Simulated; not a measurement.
Consider the cleavage of the Si–Si bond: `N[SiH2][SiH](F)[SiH3]` + `OCO` → `N[SiH2]OCO` + `F[SiH2][SiH3]`.

Calculated with an electronic-structure code (gas phase, PBE0-D4/def2-TZVP geometries, no zero-point term in ΔE). CCSD(T)/CBS is the MP2 limit (def2-TZVPP, def2-QZVPP) plus CCSD(T) − MP2 in def2-TZVPP, frozen cores. This one scheme is used for every species. One conformer a species, not always the lowest.

```tsv
level	ΔE (eV)
SCS-MP2/def2-TZVPP	-1.29
MP2/CBS(def2)	-1.24
```

Q: What does CCSD(T)/CBS give? (Best estimate.)

A: The calculation gave: -1.17 eV. The listed levels differ from it by -0.12, -0.07 eV.

Largest T1 diagnostic among the species: 0.013.

From PBE to PBE0 (25 % exact exchange), in def2-TZVPP and without D4, ΔE moves by −0.09 eV. In def2-TZVPP, CCSD(T) changes the Hartree–Fock value by +0.22 eV (the triples alone add +0.03 eV) and MP2 changes it by +0.14 eV.

CCSD(T)/CBS has its own doubt, a few kJ/mol and more with outer-core shells, so smaller differences from it don't rank the levels.

Wall times of runs on species here (7 to 13 atoms): PBE0-D4/def2-TZVPP single point (4 runs), 1 to 5.5 s each; CCSD(T)/def2-TZVPP single point (4 runs), 12 s to 5.9 min each. They ran on 2 to 4 threads of AMD EPYC 7R13 or Arm Neoverse V1 (where recorded). Some hosts were shared, so the times are rough. The program was a development build.
